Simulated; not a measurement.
The berkelium ion Bk3+, configuration [Rn] 5f8.

Calculated with a radial shooting solver on a logarithmic mesh with Libxc functionals: Dirac Kohn-Sham, BLYP, spin-unpolarised, spherical densities, finite nucleus; open shells are shared between the two j in proportion to 2j + 1; Fermi nuclear charge, rms radius 5.82 fm (estimated from 0.836 A^(1/3) + 0.57 fm).

Energy parts (Ry):
| part | energy |
|---|---|
| total | -64397.7794 |
| kinetic | 81201.7909 |
| electron-nucleus | -168183.1226 |
| Hartree | 23641.9657 |
| exchange-correlation | -1058.4135 |

Orbitals (lengths in bohr, moments of r in powers of bohr; <r^-3> diverges for s and p1/2):
| orbital | occ. | eigenvalue (Ry) | <r^4> | <r> | <r^-3> | <1/r> |
|---|---|---|---|---|---|---|
| 1s1/2 | 2 | -9682.573 | 1.474e-07 | 0.01260 | - | 135.0 |
| 2s1/2 | 2 | -1847.429 | 0.00001942 | 0.05203 | - | 34.58 |
| 2p1/2 | 2 | -1787.263 | 0.00001088 | 0.04176 | - | 34.61 |
| 2p3/2 | 4 | -1419.975 | 0.00002259 | 0.05270 | 42910 | 24.24 |
| 3s1/2 | 2 | -475.7205 | 0.0006894 | 0.1358 | - | 12.50 |
| 3p1/2 | 2 | -447.7073 | 0.0005772 | 0.1271 | - | 12.43 |
| 3p3/2 | 4 | -361.9107 | 0.0009808 | 0.1467 | 10900 | 9.677 |
| 3d3/2 | 4 | -317.4333 | 0.0006119 | 0.1260 | 1950 | 9.582 |
| 3d5/2 | 6 | -300.5723 | 0.0007096 | 0.1317 | 1452 | 9.059 |
| 4s1/2 | 2 | -126.3863 | 0.01362 | 0.2937 | - | 5.367 |
| 4p1/2 | 2 | -113.4421 | 0.01364 | 0.2909 | - | 5.262 |
| 4p3/2 | 4 | -90.47893 | 0.02192 | 0.3288 | 2961 | 4.319 |
| 4d3/2 | 4 | -69.88600 | 0.02227 | 0.3234 | 503.1 | 4.144 |
| 4d5/2 | 6 | -65.74409 | 0.02529 | 0.3344 | 363.8 | 3.960 |
| 4f5/2 | 6 | -38.61770 | 0.02461 | 0.3190 | 92.83 | 3.713 |
| 4f7/2 | 8 | -37.49074 | 0.02614 | 0.3243 | 86.24 | 3.644 |
| 5s1/2 | 2 | -30.28428 | 0.2293 | 0.6017 | - | 2.422 |
| 5p1/2 | 2 | -25.03337 | 0.2678 | 0.6215 | - | 2.312 |
| 5p3/2 | 4 | -19.24416 | 0.4350 | 0.7016 | 742.8 | 1.954 |
| 5d3/2 | 4 | -11.52280 | 0.6902 | 0.7726 | 107.1 | 1.735 |
| 5d5/2 | 6 | -10.65873 | 0.7963 | 0.8002 | 76.09 | 1.663 |
| 5f5/2 | 3.42857 | -2.36825 | 5.166 | 1.149 | 10.07 | 1.156 |
| 5f7/2 | 4.57143 | -2.25229 | 5.874 | 1.182 | 9.079 | 1.124 |
| 6s1/2 | 2 | -5.99978 | 5.364 | 1.317 | - | 1.020 |
| 6p1/2 | 2 | -4.42748 | 8.387 | 1.458 | - | 0.9101 |
| 6p3/2 | 4 | -3.47229 | 15.37 | 1.695 | 116.2 | 0.7607 |

The highest occupied level is 5f7/2 at -30.644 eV. Summed over all electrons, <r^2> = 49.96 bohr^2, which gives a Langevin (diamagnetic) susceptibility term of -39.6 x 10^-6 cm^3/mol. The electron density at the nucleus is 9.456e+06 e/bohr^3. For comparison, the ionisation energy in NIST's Atomic Spectra Database is 36.0 eV (semi-empirical). In exact Kohn-Sham theory the highest level is minus the ionisation energy, but local and semilocal functionals leave it too shallow, through self-interaction and a potential that decays too fast; potentials with the right tail come closer. The density falls to 0.001 e/bohr^3 at r = 3.44 bohr.

Beside tabulated values, note that spin-unpolarised runs miss the spin-polarisation part of the exchange energy of open shells.

The calculation behind this took 0.25 s (wall time) on one thread (processor not recorded).
